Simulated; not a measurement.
Reaction (substitution at a C–B bond): `CB1CN1` + `N=CO` → `COC=N` + `B1CN1`

Computed with an electronic-structure code on PBE0-D4/def2-TZVP structures; ΔE is electronic, products minus reactants. CBS: MP2 limit from def2 TZ/QZ plus the TZ coupled-cluster correction, frozen cores. This one scheme is used for every species. DFT in def2-TZVPP. Each species was taken in one conformer, which may not be the lowest.

Question: Is it downhill or uphill in electronic energy at CCSD(T)/CBS, and by how much? (An estimate is asked.)

Answer: The calculation gave: Uphill: ΔE = +0.96 eV.

Question: What do these levels give: PBE0-D4, r2SCAN0-D4, BHLYP-D4, ωB97X-V, ωB97M-V, BLYP, r2SCANh, BHLYP, RPA@PBE/def2-TZVPP, SCS-MP2/def2-TZVPP, CCSD(T)/def2-TZVPP, MP2/def2-QZVPP? (Best estimate.)

Answer: the program gave: PBE0-D4 1.01, r2SCAN0-D4 1.00, BHLYP-D4 0.94, ωB97X-V 0.92, ωB97M-V 0.97, BLYP 0.92, r2SCANh 0.99, BHLYP 0.94, RPA@PBE/def2-TZVPP 0.86, SCS-MP2/def2-TZVPP 0.93, CCSD(T)/def2-TZVPP 0.95, MP2/def2-QZVPP 1.00 eV.

Question: What do rigid-rotor, harmonic-oscillator terms from PBE0-D4/def2-TZVP frequencies (298.15 K, 1 bar) make of the CCSD(T)/CBS value? (Estimate.)

Answer: Computed: ΔZPE = 0.00 eV, ΔH = +0.94 eV, ΔS = -12 J/(mol·K), ΔG = +0.98 eV.

Largest T1 diagnostic among the species: 0.014.

In def2-TZVPP, CCSD(T) changes the Hartree–Fock value by +0.06 eV (the triples alone add −0.01 eV) and MP2 changes it by +0.10 eV. At CCSD(T), def2-SVP lies −0.07 eV from the extrapolated value and def2-TZVPP −0.01 eV. Leaving LDA and LC-ωPBE aside and taking each functional with its dispersion term where it has one, the values, not all of them listed here, spread over 0.11 eV, from BLYP-D4 to B97M-V.

Wall-clock times of runs on species here (6 to 10 atoms): BLYP-D4/def2-TZVPP single point (4 runs), 0.75 to 2.4 s each; PBE0-D4/def2-TZVPP single point (4 runs), 0.85 to 2.8 s each; r2SCAN0-D4/def2-TZVPP single point (4 runs), 1.5 to 4.7 s each; wB97M-V/def2-TZVPP single point (4 runs), 3.2 to 12 s each; MP2/def2-QZVPP single point (2 runs), 20 to 26 s each; CCSD(T)/def2-QZVPP single point (2 runs), 8.6 to 9.2 min each. They ran on 2 threads of various Arm Neoverse and Intel Xeon processors. The hosts were shared, and the program was a development build.
